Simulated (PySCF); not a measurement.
Isomers of C8H8ClP, one conformer each; single-point electronic energies without zero-point terms and without any empirical dispersion term.

Level: PBE0/pcSseg-1 in PySCF, non-relativistic, each on one gas-phase PBE0-D3(BJ)/def2-SVP geometry that isn't relaxed in the solvent. The solvent is an IEF-PCM continuum (cavity from Bondi-type radii × 1.2). The model holds no explicit solvent molecules, cavitation or dispersion.

```
             isomer  relative energy, gas (kcal/mol)  dipole (D)
`Clc1ccc(C2CC2)pc1`                              0.0        2.32
`Clc1cc(C2CC2)ccp1`                              0.7        3.55
```

Q: How do the relative energies look in cyclohexane (ε = 2.017)?

A: 
| isomer | relative energy, solvent (kcal/mol) | E(solvent) − E(gas) (kcal/mol) | dipole in solvent (D) |
| --- | --- | --- | --- |
| `Clc1ccc(C2CC2)pc1` | 0.0 | -1.4 | 2.63 |
| `Clc1cc(C2CC2)ccp1` | 0.5 | -1.6 | 4.06 |

The order is unchanged. Conformers: `[Cl:1][c:2]1[cH:3][cH:4][c:5]([CH:6]2[CH2:7][CH2:8]2)[p:9][cH:10]1` with C4–C5–C6–C7 143°; `[Cl:1][c:2]1[cH:3][c:4]([CH:5]2[CH2:6][CH2:7]2)[cH:8][cH:9][p:10]1` with C3–C4–C5–C6 -36°. `Clc1cc(C2CC2)ccp1` gains most from the continuum, and it has the largest gas-phase dipole. The gains span 0.2 kcal/mol, the gas-phase energies 0.7 kcal/mol.

Run times: 4 timed runs behind this (PBE0/pcSseg-1 NMR shielding; inputs of 18 atoms) took 41 to 89 s of wall time each, on one thread of Arm Neoverse V2 or Intel Xeon Platinum 8488C. The hosts were shared with other jobs.
